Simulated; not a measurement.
Values are calculated unless marked as measured or tabulated.
Removal energies from the plutonium ion Pu5+, [Rn] 5f3, by Delta-SCF beside the eigenvalue of the level emptied. Level of theory: scalar-relativistic Kohn-Sham, BLYP, spin-polarised, spherical densities, finite nucleus; Fermi nuclear charge, rms radius of each element as measured or else 0.836 A^(1/3) + 0.57 fm (a radial shooting solver on a logarithmic mesh with Libxc functionals). Open shells are filled with parallel spins first.

| removed from | final configuration | Delta-SCF (eV) | -eigenvalue (eV) |
|---|---|---|---|
| 5f | [Rn] 5f2 | 68.236 | 59.792 |
| 6p | [Hg] 5f3 6p5 | 80.298 | 73.908 |
| 6s | [Xe] 4f14 5d10 5f3 6s1 6p6 | 110.92 | 103.60 |
| 5d | [Xe] 4f14 5d9 5f3 6s2 6p6 | 176.08 | 165.98 |

Time and hardware: 5 timed runs behind this took 0.32 to 0.4 s of wall time each (median 0.35 s), on one thread (processor not recorded).
